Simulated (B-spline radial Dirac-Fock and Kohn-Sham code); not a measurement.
**Core-hole lifetimes of Fr⁺**

System: francium as Fr⁺, configuration 1s2 2s2 2p6 3s2 3p6 3d10 4s2 4p6 4d10 4f14 5s2 5p6 5d10 6s2 6p6.

Input file task.json (cfg lists n, l and occupation; rrms is the nuclear radius in fm):

```json
{"items": [{
  "Z": 87,
  "q": 1,
  "cfg": [[1, 0, 2], [2, 0, 2], [2, 1, 6], [3, 0, 2], [3, 1, 6], [3, 2, 10], [4, 0, 2], [4, 1, 6], [4, 2, 10], [4, 3, 14], [5, 0, 2], [5, 1, 6], [5, 2, 10], [6, 0, 2], [6, 1, 6]],
  "A": 223,
  "rrms": 5.6951,
  "do": ["binding", "quiet", "decay"],
  "holes": ["K", "L1", "L2", "L3", "M1", "M2", "M3", "M4", "M5", "N1", "N2", "N3", "N4", "N5", "N6", "N7"]
}]}
```

Command: `python xray_run.py task.json out`

Model: independent-particle rates on relativistic LDA orbitals of the hole state (multipoles up to L = 3, Coulomb Auger matrix elements, transition energies from Dirac-Fock). Program: a radial atomic solver.

Partial widths are in eV. Coster-Kronig decay leaves a hole in the same principal shell; its rates are the weakest part of the model, often 1.5 to 2.5 times too large and more for N holes. Holes without an open Auger channel, or with an unreliable SCF state, are not listed.

```
 hole  radiative  Auger  Coster-Kronig  total  fluorescence yield  lifetime (fs)
   1s       72.5   1.89              0   74.3                   ?              ?
   2s       1.85   2.16           11.2   15.2               0.121         0.0432
2p1/2       3.19   3.05          0.817   7.06               0.452         0.0932
2p3/2       2.74   4.30              0   7.04               0.389         0.0935
   3s     0.0809   1.48           17.8   19.3             0.00419         0.0341
3p1/2     0.0891   1.59           12.4   14.1             0.00632         0.0467
3p3/2     0.0975   2.12           9.41   11.6             0.00839         0.0566
3d3/2      0.123   2.88          0.189   3.19              0.0385          0.206
3d5/2      0.115   3.06              0   3.17              0.0361          0.208
   4s    0.00402  0.333           13.6   13.9            0.000289         0.0473
4p1/2    0.00536  0.361           13.0   13.4            0.000401         0.0492
4p3/2    0.00371  0.401           8.41   8.81            0.000421         0.0747
4d3/2    0.00296  0.510           5.85   6.36            0.000465          0.103
4d5/2    0.00237  0.582           5.63   6.22            0.000382          0.106
4f5/2   5.86e-05  0.119              0  0.119            0.000493           5.54
4f7/2   5.36e-05  0.117              0  0.118            0.000457           5.60
```

Q: What are the fluorescence yield and the lifetime of the 1s hole?

A: The yield is the radiative width over the total, 0.975, and the lifetime is ħ/Γ = 0.00885 fs.

Values without a named source are computed, but for edge energies of neutral atoms, which are taken from tables.
